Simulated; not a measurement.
Gas-phase electronic energies from the program, PBE0-D4/def2-TZVP geometries. CCSD(T)/CBS is the MP2 limit (def2-TZVPP, def2-QZVPP) plus CCSD(T) − MP2 in def2-TZVPP, frozen cores. This one scheme is used for every species. DFT in def2-TZVPP. B3LYP here is the variant with VWN-RPA as its local correlation; programs differ in this. One conformer a species, not always the lowest.

`C=CB(N)CF` + HCl → `NB(Cl)CF` + `C=C`  (ligand exchange at a B–C bond)

`C=CB(N)CF`:

```xyz
13

C    -0.931   -0.680   -1.851
C    -0.551   -0.889   -0.592
B     0.077    0.207    0.322
N    -0.257    1.552    0.160
C     1.103   -0.178    1.469
F     1.456   -1.525    1.444
H    -0.833    0.293   -2.326
H    -1.333   -1.471   -2.478
H    -0.629   -1.902   -0.203
H    -0.956    1.859   -0.495
H     0.149    2.301    0.694
H     2.030    0.405    1.398
H     0.675    0.028    2.459
```

HCl:

Cartesian coordinates in Å:
```
Cl -0.229 -0.448 -0.394
H 0.229 0.448 0.394
```

`NB(Cl)CF`:

Cartesian coordinates in Å:
```
N 0.984 0.066 -1.077
B 0.099 -0.508 -0.176
Cl -0.061 -2.265 -0.129
C -0.721 0.387 0.840
F -1.862 -0.231 1.318
H 1.103 1.060 -1.171
H 1.565 -0.481 -1.689
H -1.021 1.339 0.384
H -0.086 0.632 1.702
```

`C=C`:

Cartesian coordinates in Å:
```
C 0.258 0.180 0.582
C -0.258 -0.180 -0.582
H 0.436 1.222 0.827
H 0.525 -0.550 1.338
H -0.436 -1.222 -0.827
H -0.525 0.550 -1.338
```

```tsv
level	ΔE (kcal/mol)	difference from CCSD(T)/CBS
r2SCAN-D4	-18.0	-0.8
B3LYP-D4	-17.3	-0.1
ωB97X-V	-17.8	-0.6
ωB97M-V	-17.8	-0.6
B2PLYP	-18.0	-0.8
PBE	-17.7	-0.5
r2SCAN	-18.2	-1.0
B3LYP	-18.1	-0.9
MP2/def2-TZVPP	-17.7	-0.5
CCSD/def2-TZVPP	-17.1	0.1
CCSD(T)/def2-TZVPP	-17.0	0.2
HF/def2-QZVPP	-19.4	-2.2
MP2/def2-QZVPP	-17.7	-0.5
HF/CBS(def2)	-19.4	-2.2
MP2/CBS(def2)	-17.9	-0.7
CCSD/CBS(def2)	-17.3	-0.1
CCSD(T)/CBS	-17.2	0
```

Largest T1 diagnostic among the species: 0.012.

The D4 term adds +0.8 kcal/mol with B3LYP and +0.5 kcal/mol with PBE0; it sums over pairs of atoms, weighted by their polarisabilities, and B3LYP, whose exchange is more repulsive, gets the larger term. In def2-TZVPP, CCSD(T) changes the Hartree–Fock value by +2.5 kcal/mol (the triples alone add +0.2 kcal/mol) and MP2 changes it by +1.9 kcal/mol.

CCSD(T)/CBS has its own doubt, a few kJ/mol and more with outer-core shells, so smaller differences from it don't rank the levels.

Wall times of runs on species here (2 to 13 atoms): B97M-V/def2-TZVPP single point (3 runs), 0.7 to 14 s each on 2 threads; B3LYP-D4/def2-TZVPP single point (4 runs), 0.25 to 6.5 s each on 2 to 4 threads; CCSD(T)/def2-QZVPP single point (2 runs), 0.95 to 7 s each on 2 threads, plus one NVIDIA H100 GPU for one of the runs; wB97M-V/def2-TZVPP single point (4 runs), 0.8 to 15 s each on 2 to 4 threads; MP2/def2-QZVPP single point (2 runs), 27 to 34 s each on 2 to 4 threads; CCSD(T)/def2-TZVPP single point (4 runs), 0.25 s to 5.8 min each on 2 to 4 threads. They ran on AMD EPYC 7R13 or Arm Neoverse V1 (where recorded). Some hosts and some GPUs were shared with other jobs. The program was a development build.
